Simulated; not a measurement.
Calculated with an electronic-structure code (gas phase, PBE0-D4/def2-TZVP geometries, no zero-point term in ΔE). CBS: MP2 limit from def2 TZ/QZ plus the TZ coupled-cluster correction, frozen cores. DFT in def2-TZVPP. B3LYP here is the variant with VWN-RPA as its local correlation; programs differ in this. Each species was taken in one conformer, which may not be the lowest.

Reaction (formal exchange of groups at the Si–Si bond): `C=C[SiH2][SiH3]` + `BC(=C)O` → `C=C(O)B[SiH3]` + `C=C[SiH3]`

```json
{"level": "PBE-D4", "ΔE (kJ/mol)": "16.5", "difference from CCSD(T)/CBS": "0.4"}
{"level": "r2SCAN-D4", "ΔE (kJ/mol)": "16.3", "difference from CCSD(T)/CBS": "0.2"}
{"level": "PBE0-D4", "ΔE (kJ/mol)": "18.1", "difference from CCSD(T)/CBS": "2.0"}
{"level": "B3LYP-D4", "ΔE (kJ/mol)": "16.7", "difference from CCSD(T)/CBS": "0.6"}
{"level": "ωB97X-V", "ΔE (kJ/mol)": "16.6", "difference from CCSD(T)/CBS": "0.5"}
{"level": "ωB97M-V", "ΔE (kJ/mol)": "14.9", "difference from CCSD(T)/CBS": "-1.2"}
{"level": "B2PLYP", "ΔE (kJ/mol)": "16.1", "difference from CCSD(T)/CBS": "0.0"}
{"level": "PBE", "ΔE (kJ/mol)": "16.3", "difference from CCSD(T)/CBS": "0.2"}
{"level": "r2SCAN", "ΔE (kJ/mol)": "16.3", "difference from CCSD(T)/CBS": "0.2"}
{"level": "PBE0", "ΔE (kJ/mol)": "17.8", "difference from CCSD(T)/CBS": "1.7"}
{"level": "B3LYP", "ΔE (kJ/mol)": "16.4", "difference from CCSD(T)/CBS": "0.3"}
{"level": "HF/def2-TZVPP", "ΔE (kJ/mol)": "19.4", "difference from CCSD(T)/CBS": "3.3"}
{"level": "MP2/def2-TZVPP", "ΔE (kJ/mol)": "16.1", "difference from CCSD(T)/CBS": "0.0"}
{"level": "SCS-MP2/def2-TZVPP", "ΔE (kJ/mol)": "15.7", "difference from CCSD(T)/CBS": "-0.4"}
{"level": "CCSD/def2-TZVPP", "ΔE (kJ/mol)": "15.9", "difference from CCSD(T)/CBS": "-0.2"}
{"level": "CCSD(T)/def2-TZVPP", "ΔE (kJ/mol)": "14.9", "difference from CCSD(T)/CBS": "-1.2"}
{"level": "HF/def2-QZVPP", "ΔE (kJ/mol)": "19.6", "difference from CCSD(T)/CBS": "3.5"}
{"level": "MP2/def2-QZVPP", "ΔE (kJ/mol)": "16.8", "difference from CCSD(T)/CBS": "0.7"}
{"level": "SCS-MP2/def2-QZVPP", "ΔE (kJ/mol)": "16.4", "difference from CCSD(T)/CBS": "0.3"}
{"level": "HF/CBS(def2)", "ΔE (kJ/mol)": "19.6", "difference from CCSD(T)/CBS": "3.5"}
{"level": "MP2/CBS(def2)", "ΔE (kJ/mol)": "17.2", "difference from CCSD(T)/CBS": "1.1"}
{"level": "CCSD/CBS(def2)", "ΔE (kJ/mol)": "17.0", "difference from CCSD(T)/CBS": "0.9"}
{"level": "CCSD(T)/CBS", "ΔE (kJ/mol)": "16.1", "difference from CCSD(T)/CBS": "0"}
```

Largest T1 diagnostic among the species: 0.014.

In def2-TZVPP, CCSD(T) changes the Hartree–Fock value by −4.5 kJ/mol (the triples alone add −0.9 kJ/mol) and MP2 changes it by −3.4 kJ/mol.

CCSD(T)/CBS has its own doubt, a few kJ/mol and more with outer-core shells, so smaller differences from it don't rank the levels.

Wall-clock times of runs on species here (9 to 12 atoms): PBE-D4/def2-TZVPP single point (4 runs), 1.9 to 13 s each; r2SCAN-D4/def2-TZVPP single point (4 runs), 2.8 to 18 s each; B97M-V/def2-TZVPP single point (3 runs), 4.8 to 30 s each; wB97M-V/def2-TZVPP single point (4 runs), 6.5 to 36 s each; PBE0-D4/def2-TZVP relaxation (4 runs), 13 to 92 s each; PBE0-D4/def2-TZVP vibrational analysis (3 runs), 65 s to 6.5 min each. They ran on 2 to 4 threads of Arm Neoverse V1 or Intel Xeon at 2.5 GHz (where recorded). Some hosts were shared with other jobs. The program was a development build.
